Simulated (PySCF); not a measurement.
States of one metal complex from SC-NEVPT2 in the d shell, PySCF, above the ground state:

```
2S+1  degeneracy  energy / cm⁻¹  f (electric dipole)
   4           2              0                    –
   4           2           1121                    0
   4           1           3814                    0
   4           2           4856                    0
   4           2          12259                    0
   2           2          12894                    –
   2           2          13014                    –
   2           2          13383                    –
   2           2          13616                    –
   2           1          13976                    –
   2           2          14271                    –
   2           2          14662                    –
```

Question: Which of these complexes, all computed at model or optimised geometries, gave the data?
A. [VBr4]2- (d3, tetrahedral)
B. [Co(NCH)6]2+ (d7, octahedral)
C. [V(NCH)2]2+ (d3, linear)
D. [CoF5]3- (d7, trigonal bipyramidal)

Answer: C. [V(NCH)2]2+ (d3, linear) has 4Δg, then 4Πg at 1121, 4Σg- at 3814 cm⁻¹ (NEVPT2). The others: [Co(NCH)6]2+ (d7, octahedral) has 4T1g, then 4T2g at 8121, 2Eg at 11110 cm⁻¹ (NEVPT2); [CoF5]3- (d7, trigonal bipyramidal) has 4A2, then 4A1 at 1504, 4A2 at 1580 cm⁻¹ (NEVPT2); [VBr4]2- (d3, tetrahedral) has 4T1, then 4T2 at 2745, 4A2 at 5943 cm⁻¹ (NEVPT2).

On [V(NCH)2]2+: The geometry is a model, and the complex may not exist in this form.

Run times: 4 timed runs behind this (inputs of 5 to 19 atoms) needed 8.8 to 55 s of wall time each, on one thread of Arm Neoverse N1 or Arm Neoverse V1. The hosts were shared, so the times are rough.
